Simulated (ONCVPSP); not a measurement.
# Building the ONCV potential for curium (Cm) (PBE, scalar-relativistic).

* Element: Cm (Z = 96)
* Generator: ONCVPSP 4.0.1
* Type: optimised norm-conserving Vanderbilt (ONCV)
* Functional: PBE
* Relativity: scalar-relativistic
* Frozen core: [Xe] 4f14 5d10
* Valence charge: 18
* Reference configuration: 5f7 6s2 6p6 6d1 7s1 (charge +1)
* Partial waves: 6s+7s: rc 1.75 bohr, ncon 4, nbas 7, qcut 6.3 1/bohr, 2 projectors; 6p: rc 2.10 bohr, ncon 4, nbas 8, qcut 8.4 1/bohr, 2 projectors, debl 2.1 Ha; 6d: rc 3.10 bohr, ncon 3, nbas 8, qcut 5.3 1/bohr, 2 projectors, debl 3.2 Ha; 5f: rc 1.60 bohr, ncon 3, nbas 8, qcut 9.5 1/bohr, local
* Local potential: the f channel
* Core correction: Teter function, fcfact 3, rcfact 1.75

Q: Is a potential produced?

A: No. ONCVPSP 4.0.1 stopped with "ERROR pspot: first pseudo wave function has node, program will stop": the optimised pseudo-wave of the first projector has a node, so the radial equation cannot be inverted for a potential. It happened in the s channel.

Time and hardware: the ONCVPSP run behind this lasted 0.28 s of wall time on one thread (processor not recorded).
